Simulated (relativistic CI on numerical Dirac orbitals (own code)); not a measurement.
Electric-dipole transitions in Rn83+

Computed by Dirac-Coulomb-Breit CI, orbitals from a KLI potential per configuration, a model potential for QED, unscaled Slater integrals (own radial code, finite nucleus).

CI space (outside the closed core 1s2): 2s, 2p, 3s, 3p, 3d, 4s, 4p, 4d, 4f, 5s, 5p, 5d, 5f, 5g, 6s, 6p, 6d. Levels of other configurations are missing.

| λ vac (Å) | Lower | Upper | A (s⁻¹) | E lower (10³ cm⁻¹) | E upper (10³ cm⁻¹) |
| --- | --- | --- | --- | --- | --- |
| 0.6686 | 2p 2P°_3/2 [3] | 4d 2D_5/2 [13] | 1.03e+15 | 26402 | 175964 |
| 0.7349 | 2s 2S_1/2 [1] | 3p 2P°_3/2 [6] | 8.80e+14 | 0 | 136066 |
| 0.7456 | 2p 2P°_1/2 [2] | 3d 2D_3/2 [7] | 3.14e+15 | 2038 | 136160 |
| 0.7765 | 2s 2S_1/2 [1] | 3p 2P°_1/2 [5] | 1.51e+15 | 0 | 128787 |
| 0.8954 | 2p 2P°_3/2 [3] | 3d 2D_5/2 [8] | 3.17e+15 | 26402 | 138085 |
| 1.7373 | 3p 2P°_3/2 [6] | 5d 2D_5/2 [20] | 1.72e+14 | 136066 | 193627 |
| 1.7401 | 3d 2D_3/2 [7] | 5f 2F°_5/2 [21] | 2.28e+14 | 136160 | 193627 |
| 1.7939 | 3d 2D_5/2 [8] | 5f 2F°_7/2 [23] | 2.27e+14 | 138085 | 193829 |
| 2.1571 | 3p 2P°_1/2 [5] | 4d 2D_3/2 [12] | 2.69e+14 | 128787 | 175145 |
| 2.5064 | 3p 2P°_3/2 [6] | 4d 2D_5/2 [13] | 3.46e+14 | 136066 | 175964 |
| 2.5123 | 3d 2D_3/2 [7] | 4f 2F°_5/2 [14] | 6.70e+14 | 136160 | 175964 |
| 2.6130 | 3d 2D_5/2 [8] | 4f 2F°_7/2 [15] | 6.83e+14 | 138085 | 176355 |
| 3.7876 | 2s 2S_1/2 [1] | 2p 2P°_3/2 [3] | 4.00e+13 | 0 | 26402 |
| 4.7293 | 4p 2P°_1/2 [10] | 5d 2D_3/2 [19] | 4.80e+13 | 172063 | 193208 |
| 5.3987 | 4p 2P°_3/2 [11] | 5d 2D_5/2 [20] | 7.11e+13 | 175104 | 193627 |
| 5.4106 | 4d 2D_3/2 [12] | 5f 2F°_5/2 [21] | 1.22e+14 | 175145 | 193627 |
| 5.5975 | 4d 2D_5/2 [13] | 5f 2F°_7/2 [23] | 1.29e+14 | 175964 | 193829 |
| 5.5977 | 4f 2F°_5/2 [14] | 5g 2G_7/2 [22] | 2.08e+14 | 175964 | 193828 |
| 5.6845 | 4f 2F°_7/2 [15] | 5g 2G_9/2 [24] | 2.11e+14 | 176355 | 193947 |
| 6.0845 | 4p 2P°_3/2 [11] | 5s 2S_1/2 [16] | 4.74e+13 | 175104 | 191539 |
| 9.9462 | 5p 2P°_3/2 [18] | 6d 2D_5/2 [29] | 2.10e+13 | 193187 | 203241 |
| 11.293 | 5p 2P°_3/2 [18] | 6s 2S_1/2 [25] | 1.89e+13 | 193187 | 202042 |
| 12.795 | 3s 2S_1/2 [4] | 3p 2P°_3/2 [6] | 6.41e+12 | 128250 | 136066 |
| 13.562 | 3p 2P°_1/2 [5] | 3d 2D_3/2 [7] | 3.60e+12 | 128787 | 136160 |
| 30.722 | 4s 2S_1/2 [9] | 4p 2P°_3/2 [11] | 1.57e+12 | 171849 | 175104 |
| 32.444 | 4p 2P°_1/2 [10] | 4d 2D_3/2 [12] | 1.13e+12 | 172063 | 175145 |
| 60.709 | 5s 2S_1/2 [16] | 5p 2P°_3/2 [18] | 5.18e+11 | 191539 | 193187 |
| 63.996 | 5p 2P°_1/2 [17] | 5d 2D_3/2 [19] | 4.04e+11 | 191645 | 193208 |
| 105.90 | 6s 2S_1/2 [25] | 6p 2P°_3/2 [27] | 2.07e+11 | 202042 | 202986 |
| 111.52 | 6p 2P°_1/2 [26] | 6d 2D_3/2 [28] | 1.68e+11 | 202101 | 202998 |

Terms are leading LS components. Brackets give the number of a level in order of energy, since labels repeat. The list gives strong lines, with weight on those to low levels, without lines whose two gauges differ by over a factor of 2.5. Levels whose partners in the same complex of configurations lie outside the list can be far off, and so can their lines. Rates are taken at the computed energies, electric ones in the length gauge.

At this charge energies of transitions that change n are usually good to better than 1 %, and those within a shell (Δn = 0) to a few per cent.

(1) From the table, what is the radiative lifetime of 4d 2D_5/2?

Answers

(1) The listed rates from this level add up to about 1.38e+15 s⁻¹, 99 % of its decay; with all channels τ = 7.20e-16 s.

The calculation behind this took 1.1 s (wall time) on one thread (processor not recorded).
